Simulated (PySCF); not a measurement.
PySCF input:

```python
from pyscf import gto, scf, mp, cc as ccmod

mol = gto.M(
    atom='''
    Si   -1.18570912    0.14764476   -0.01563206
    Si    1.00481334   -0.04033968    0.00841917
    H    -1.32550406   -1.38275470    0.07066875
    H     1.90470915   -1.24441151    0.08247083
    H     1.95333576    1.12489513   -0.05215915
    ''',
    basis='cc-pvdz',
    charge=-1,
    spin=0,
    verbose=4,
)

mf = scf.RHF(mol)
mf.conv_tol = 1e-10
mf.max_cycle = 100
mf.kernel()
mp2 = mp.MP2(mf, frozen=10).run()
cc = ccmod.CCSD(mf, frozen=10)
cc.max_cycle = 100
cc.kernel()
et = cc.ccsd_t()
print(f'E(CCSD(T)) = {cc.e_tot + et:.9f}')
```

Which total energy does the run end on?

-579.80359 Eh (CCSD(T)/cc-pVDZ).

It need not be the lowest isomer of its formula. Whether it binds its extra electron was not tested at this geometry.
